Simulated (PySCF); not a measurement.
One of the candidates below gave these computed data.

All candidates are C6H8FNP (charge +1).

- 13C NMR: chemical shifts (computed TMS as zero) by class: 180.7 (1 C), 137.6 (2 C), 128.2 (2 C), 108.6 (1 C) ppm [GIAO PBE0/pcSseg-1]
- Rotational structure: rotational constants A, B, C: 4.285, 0.701, 0.609 GHz [GFN2-xTB]
- 1H NMR: chemical shifts (computed TMS as zero) by class: 8.12 (2 H), 7.90 (2 H), 7.61 (2 H), 2.99 (2 H) ppm [GIAO PBE0/pcSseg-1]
- NMR, other nuclei: isotropic shieldings of nuclei other than C and H, by class: 259 (1 N), 250 (1 F), 348 (1 P) ppm [GIAO PBE0/pcSseg-1]

Electronic properties: PySCF, gas phase, density fitting. Levels stand in brackets. The structure is a single GFN2-xTB conformer in the gas phase; no vibrational or solvent corrections. NMR values are class means; diastereotopic atoms form classes of their own.

Question: Which candidate is it?
A. `CC1=C(F)[P@@H+]1CCC#N`
B. `N[PH2+]c1ccc(F)cc1`
C. `N[PH2+]c1cccc(F)c1`

Answer: B. It is `N[PH2+]c1ccc(F)cc1`. Numbering: `[NH2:1][PH2+:2][c:3]1[cH:4][cH:5][c:6]([F:7])[cH:8][cH:9]1`. 6 carbons fall into 4 classes; from least to most shielded: aromatic C–F carbon [C6] (180.7 ppm), aromatic CH carbon [C4/C9] (137.6 ppm, 2 C), aromatic CH carbon [C5/C8] (128.2 ppm, 2 C), substituted aromatic carbon [C3] (108.6 ppm). Hydrogen classes from least to most shielded: 2 H on 2 aromatic CH carbons, C5/C8 (8.12 ppm), 2 H on 2 aromatic CH carbons, C4/C9 (7.90 ppm), 2 H on a phosphorus bonded to C, N and 2 H, P2 (7.61 ppm), 2 H on a nitrogen bonded to P and 2 H, N1 (2.99 ppm). The other shieldings belong to: 259 ppm, nitrogen bonded to P and 2 H [N1]; 250 ppm, aryl fluorine [F7]; 348 ppm, phosphorus bonded to C, N and 2 H [P2]. By its constants the optimised geometry is an asymmetric top.

The others, at the same levels:
- `N[PH2+]c1cccc(F)c1` fails: it has 6 carbon classes against 4; its computed 13C shifts are 175.3 (1 C), 141.8 (1 C), 137.4 (1 C), 133.8 (1 C), 125.4 (1 C), 111.5 (1 C) ppm, 1H shifts are 8.45 (1 H), 8.43 (1 H), 8.11 (1 H), 7.77 (1 H), 7.56 (2 H), 2.65 (2 H) ppm and rotational constant A is 2.555 GHz (against 4.285 GHz).
- `CC1=C(F)[P@@H+]1CCC#N` fails: it has 6 carbon classes against 4; its computed 13C shifts are 149.9 (1 C), 125.9 (1 C), 115.6 (1 C), 38.8 (1 C), 13.9 (1 C), 12.0 (1 C) ppm, 1H shifts are 5.95 (1 H), 3.51 (1 H), 3.31 (1 H), 3.30 (3 H), 2.98 (1 H), 2.79 (1 H) ppm and rotational constant A is 2.154 GHz (against 4.285 GHz).

Each candidate is one conformer, not necessarily the lowest. The conformers computed, where there is a choice (atom-mapped SMILES and torsion angles):
- `[NH2:1][PH2+:2][c:3]1[cH:4][cH:5][c:6]([F:7])[cH:8][cH:9]1`: N1–P2–C3–C4 8°, H–N1–P2–C3 68°, H–N1–P2–C3 -74°
- `[NH2:1][PH2+:2][c:3]1[cH:4][cH:5][cH:6][c:7]([F:8])[cH:9]1`: N1–P2–C3–C4 -150°, H–N1–P2–C3 50°, H–N1–P2–C3 -169°
- `[CH3:1][C:2]1=[C:3]([F:4])[P@@H+:5]1[CH2:6][CH2:7][C:8]#[N:9]`: C3–P5–C6–C7 -141°, P5–C6–C7–C8 48°

Time and hardware: 3 timed runs behind this (PBE0/pcSseg-1 NMR shielding; inputs of 17 atoms) took 26 to 40 s of wall time each, on one thread of Arm Neoverse V1 or Arm Neoverse V2. The hosts were shared, so the times are rough.
